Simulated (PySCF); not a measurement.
The numbers below are computed, except where a source is named.
# GeF3

The system: GeF3, a small molecule (built as: Ge site whose three back bonds go to F, F, F); neutral, doublet. The structure was relaxed in the gas phase by PBE0-D3(BJ)/def2-SVP. No frequency run checks that it is a minimum.

SMILES: [F][Ge]([F])[F]

Coordinates in Å:
```
Ge1     0.031    0.226   -0.435
F2     -0.415   -1.434   -0.609
F3     -1.129    0.935    0.630
F4      1.541    0.243    0.404
```

EPR values by unrestricted B3LYP, IGLO-III on F, def2-TZVP-core on Ge (-core: s and p functions uncontracted, three tight s functions added).

Predict g and the largest hyperfine couplings. Where does the spin sit?

g = 1.9954, 1.9954, 2.0025. The spin sits on Ge1 (76 %, bonded to 3 F) by Mulliken populations.
| atom | isotope | isotropic (MHz) | dipolar, principal values (MHz) |
| --- | --- | --- | --- |
| F4 | 19F | 276.5 | -215.8, -215.2, 431.1 |
| F2 | 19F | 276.4 | -215.8, -215.2, 431.0 |
| F3 | 19F | 276.3 | -215.6, -215.0, 430.7 |
| Ge1 | 73Ge | -656.0 | -40.9, 20.5, 20.5 |

How do the isotropic couplings move with BHandHLYP?

F4 276.5 to 317.1 MHz, F2 276.4 to 317.0 MHz, F3 276.3 to 316.9 MHz, Ge1 -656.0 to -690.1 MHz.

Hyperfine couplings lack scalar relativity, which matters from Cu on.

The 2 runs behind this took 2.5 min in all, one thread each of Arm Neoverse N1 on a shared host, launched as `OMP_NUM_THREADS=1 python cluster_run.py task.json out`.
